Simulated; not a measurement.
Cost and result up the ladder for trans-PdH2(CNMe)2 (C4H8N2Pd) (15 atoms). Charge 0, multiplicity 1. Geometry: PBE-D4/def2-SVP.

```xyz
15

Pd    0.000    0.000   -0.001
H     1.025    0.625    1.123
C     1.505   -0.545   -1.073
N     2.429   -0.880   -1.731
C     3.527   -1.282   -2.513
H     4.357   -1.636   -1.866
H     3.897   -0.431   -3.120
H     3.238   -2.104   -3.201
H    -1.026   -0.624   -1.124
C    -1.506    0.545    1.072
N    -2.429    0.880    1.730
C    -3.527    1.282    2.513
H    -3.839    0.457    3.186
H    -4.388    1.552    1.868
H    -3.261    2.161    3.137
```

The program on 4 threads of Intel Xeon Platinum 8259CL on a shared host. Times are rough, and most runs start from the orbitals of an earlier one. PBE0-D4/def2-TZVPD serves as the yardstick here, not as an exact answer. Differences are given only for rows in sets of like size (and for xTB, whose basis is part of the method), since another set adds its own error. Binding counts from free atoms at the same level (Pd singlet, H doublet, C triplet, N quartet; other spins of the atoms weren't run), without zero-point energy or a counterpoise term.

In the def2 sets Pd takes a core potential, while STO-3G treats all electrons; there is no spin–orbit coupling. Correlated methods freeze 6 core orbitals; core or outer-core shells of Pd are correlated, in sets that lack core-valence functions. The rows differ in basis, and correlated rows in double-zeta sets carry the largest basis error.

Correlated methods converge slowly with the basis, most of all in double-zeta sets.

```
                          level  functions  wall time  binding energy per atom (eV)  difference from PBE0-D4/def2-TZVPD (eV)                         remarks
                      HF/STO-3G         65      0.9 s                          3.30                                        –                               –
                PBE-D4/def2-SVP        155      2.3 s                          4.17                                        –                               –
               PBE0-D4/def2-SVP        155      3.2 s                          4.02                                        –                               –
               PBE-D4/def2-TZVP        274      3.8 s                          4.13                                     0.15                               –
              PBE-D4/def2-TZVPD        334        5 s                          4.13                                     0.15                               –
                  MP2/def2-TZVP        274        6 s                          3.91                                    -0.07  test for broken spin undecided
            r2SCAN-D4/def2-TZVP        274      6.5 s                          4.00                                     0.03                               –
             BHLYP-D4/def2-TZVP        274      6.5 s                          3.76                                    -0.21                               –
             PBE0-D4/def2-TZVPD        334        7 s                          3.98                                     0.00                               –
           r2SCAN-D4/def2-TZVPD        334        7 s                          4.00                                     0.03                               –
PBE0-D4/def2-TZVP (with forces)        274        8 s                          3.97                                     0.00                               –
               CCSD(T)/def2-SVP        155       61 s                          3.79                                        –  test for broken spin undecided
```
